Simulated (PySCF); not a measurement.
Job file and geometry (Å, from GFN2-xTB) of an NMR shielding run on SMILES CC(=O)[C@@H]1CO[SiH2]S1, C4H8O2SSi, GIAO PBE0/pcSseg-1 NMR shielding, non-relativistic, gas phase in PySCF 2.14.0, density-fitted response routines; density fitting, a coarse starting grid and PySCF grid level 2 are the driver's defaults:

```
$ OMP_NUM_THREADS=1 python probes_run.py task.json out

{"job": {"kind": "nmr", "xc": "PBE0", "basis": "pcSseg-1"}, "charge": 0, "multiplicity": 1}
C     -2.411626     0.322133     0.276672
C     -1.022719    -0.231895     0.133517
O     -0.661397    -1.274600     0.620926
C     -0.064779     0.658894    -0.630581
C      1.098772    -0.104099    -1.262101
O      2.080342    -0.440829    -0.327341
Si     2.060020     0.226309     1.147349
S      0.581936     1.740861     0.698508
H     -2.978550    -0.265559     0.993250
H     -2.362305     1.360168     0.596745
H     -2.908089     0.287328    -0.692021
H     -0.575704     1.290053    -1.356675
H      1.563969     0.507106    -2.044098
H      0.722265    -1.031811    -1.707097
H      1.553355    -0.673747     2.164170
H      3.316910     0.906116     1.377367
```

**Question.** What does the program print?

**Answer.** 
```
coarse grid: 14728 points
cycle   1  E = -994.4917202671  dE =  1.317e+00  |g| = 9.925e-01  |ddm| = 3.749e+00
cycle   2  E = -993.9612253080  dE =  5.305e-01  |g| = 1.938e+00  |ddm| = 2.932e+00
cycle   3  E = -994.6688851029  dE = -7.077e-01  |g| = 2.227e-01  |ddm| = 2.279e+00
cycle   4  E = -994.6783296300  dE = -9.445e-03  |g| = 9.790e-02  |ddm| = 2.750e-01
cycle   5  E = -994.6799264319  dE = -1.597e-03  |g| = 2.884e-02  |ddm| = 9.152e-02
cycle   6  E = -994.6800963220  dE = -1.699e-04  |g| = 5.721e-03  |ddm| = 3.282e-02
cycle   7  E = -994.6801024886  dE = -6.167e-06  |g| = 1.264e-03  |ddm| = 5.865e-03
final grid: 133896 points
cycle   8  E = -994.7507596501  dE = -1.472e-05  |g| = 1.486e-02  |ddm| = 2.922e-02
cycle   9  E = -994.7506599904  dE =  9.966e-05  |g| = 2.743e-02  |ddm| = 3.151e-02
cycle  10  E = -994.7507993437  dE = -1.394e-04  |g| = 2.897e-03  |ddm| = 2.230e-02
cycle  11  E = -994.7508010129  dE = -1.669e-06  |g| = 3.649e-04  |ddm| = 2.739e-03
cycle  12  E = -994.7508010360  dE = -2.311e-08  |g| = 1.525e-04  |ddm| = 4.770e-04
cycle  13  E = -994.7508010406  dE = -4.618e-09  |g| = 2.981e-05  |ddm| = 1.602e-04
cycle  14  E = -994.7508010408  dE = -2.065e-10  |g| = 1.028e-05  |ddm| = 4.934e-05
converged SCF energy = -994.7508010408

GIAO shielding tensors (ppm)
atom      isotropic    diamagn.    paramagn.     s11        s22        s33       span
  0 C      156.985     251.966     -94.981    134.734    145.094    191.128     56.395
  1 C      -19.604     251.561    -271.165   -105.662    -52.764     99.615    205.277
  2 O     -265.027     403.373    -668.400   -788.921   -353.053    346.892   1135.813
  3 C      131.478     259.331    -127.853    105.369    135.391    153.672     48.303
  4 C      116.833     242.277    -125.444     82.289    112.791    155.418     73.129
  5 O      300.914     395.484     -94.570    248.923    260.112    393.708    144.785
  6 Si     348.887     879.761    -530.874    308.809    334.034    403.818     95.008
  7 S      610.582    1059.594    -449.012    474.892    535.399    821.455    346.564
  8 H       29.741      28.865       0.877     26.137     27.482     35.606      9.468
  9 H       28.577      30.177      -1.600     23.800     30.282     31.648      7.848
 10 H       29.686      29.493       0.193     26.199     28.458     34.402      8.202
 11 H       28.136      34.641      -6.505     24.132     26.250     34.026      9.894
 12 H       27.718      29.424      -1.706     21.628     26.418     35.107     13.479
 13 H       27.095      29.735      -2.640     22.548     26.219     32.517      9.969
 14 H       26.554      29.521      -2.967     23.183     23.599     32.880      9.697
 15 H       26.258      28.309      -2.051     22.675     23.081     33.017     10.342
```

**Question.** Turn these shieldings into chemical shifts. δ = σ(ref) − σ, references computed at the same level: ¹³C (σ = 186.93 ppm) and ²⁹Si (σ = 349.16 ppm) and ¹H (σ = 31.72 ppm) against TMS; ¹⁷O (σ = 336.08 ppm) against H2O; ³³S (σ = 503.73 ppm) against CS2.

**Answer.** Averaging equivalent atoms: C 1: 206.5; C 4: 70.1; C 3: 55.4; C 0: 29.9; O 2: 601.1; O 5: 35.2; Si 6: 0.3; S 7: -107; H 15: 5.46; H 14: 5.16; H 13: 4.62; H 12: 4.00; H 11: 3.58; H 8/9/10: 2.38 ppm. Unscaled 17O shifts of doubly bonded oxygen tend to come out too high, by tens of ppm or more. Experimental scales use liquid or dissolved standards, which lie at an offset from isolated H2O (liquid H2O: subtract about 36 ppm).

Size and cost of the density-fitted run: 190 basis functions, 36 s wall time on 1 thread of an Arm Neoverse V1, shared host; peak memory 0.85 GiB.
